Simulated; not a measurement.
Calculated with an electronic-structure code (gas phase, PBE0-D4/def2-TZVP geometries, no zero-point term in ΔE). CCSD(T)/CBS is the MP2 limit (def2-TZVPP, def2-QZVPP) plus CCSD(T) − MP2 in def2-TZVPP, frozen cores. This one scheme is used for every species. DFT in def2-TZVPP. B3LYP here is the variant with VWN-RPA as its local correlation; programs differ in this. One conformer a species, not always the lowest.

Consider the formal hydrolysis of a B–C bond: `BCC=N` + H₂O → `BO` + `CC=N`.

`BCC=N`:

Cartesian coordinates in Å:
```
B -0.923 -0.851 -0.895
C 0.309 -0.430 -0.045
C 0.122 0.771 0.824
N 0.817 1.824 0.843
H -0.778 -1.509 -1.883
H -2.029 -0.580 -0.529
H 1.250 -0.394 -0.601
H 0.380 -1.322 0.612
H -0.739 0.729 1.499
H 1.590 1.762 0.176
```

H₂O:

Z-matrix (Å, degrees):
```
O
H 1 0.960
H 1 0.960 2 105.1
```

`BO`:

Z-matrix (Å, degrees):
```
B
O 1 1.348
H 1 1.196 2 116.8
H 1 1.202 2 120.7 3 -180.0
H 2 0.961 1 113.5 3 180.0
```

`CC=N`:

Z-matrix (Å, degrees):
```
C
C 1 1.493
H 1 1.092 2 111.6
H 1 1.094 2 110.3 3 -121.2
H 1 1.094 2 110.3 3 121.2
N 2 1.263 1 127.9 3 0.0
H 2 1.095 1 115.5 3 -180.0
H 6 1.023 2 110.6 1 0.0
```

```csv
level,ΔE (kJ/mol),difference from CCSD(T)/CBS
LDA (SPW92),-141.7,-5.1
PBE0-D4,-137.3,-0.7
B3LYP-D4,-144.4,-7.8
r2SCANh-D4,-140.7,-4.1
BHLYP-D4,-144.7,-8.1
ωB97M-V,-141.9,-5.3
B2PLYP,-146.8,-10.2
PBE-QIDH,-139.4,-2.8
revPBE,-140.9,-4.3
r2SCAN,-141.9,-5.3
r2SCAN0,-140.9,-4.3
RPA@PBE/def2-TZVPP,-144.9,-8.3
HF/def2-SVP,-161.7,-25.1
CCSD/def2-SVP,-167.0,-30.4
MP2/def2-QZVPP,-137.4,-0.8
MP2/CBS(def2),-135.4,1.2
CCSD(T)/CBS,-136.6,0
```

Largest T1 diagnostic among the species: 0.014.

The D4 term adds +4.2 kJ/mol with B3LYP and +2.4 kJ/mol with PBE0; it sums over pairs of atoms, weighted by their polarisabilities, and B3LYP, whose exchange is more repulsive, gets the larger term. At CCSD(T), def2-SVP lies −31.7 kJ/mol from the extrapolated value and def2-TZVPP −5.1 kJ/mol.

CCSD(T)/CBS has its own doubt, a few kJ/mol and more with outer-core shells, so smaller differences from it don't rank the levels.

Wall times of runs on species here (3 to 10 atoms): CCSD(T)/def2-SVP single point (4 runs), 0.15 to 4.1 s each; BHLYP-D4/def2-TZVPP single point (4 runs), 0.25 to 3.1 s each; r2SCANh-D4/def2-TZVPP single point (4 runs), 0.4 to 5.5 s each; CCSD(T)/def2-TZVPP single point (4 runs), 0.3 to 91 s each; CCSD(T)/def2-QZVPP single point (2 runs), 1.4 to 37 s each; PBE0-D4/def2-TZVP vibrational analysis (4 runs), 0.8 s to 2.1 min each. They ran on 2 threads of Arm Neoverse V1 (where recorded). Some hosts were shared with other jobs. The program was a development build.
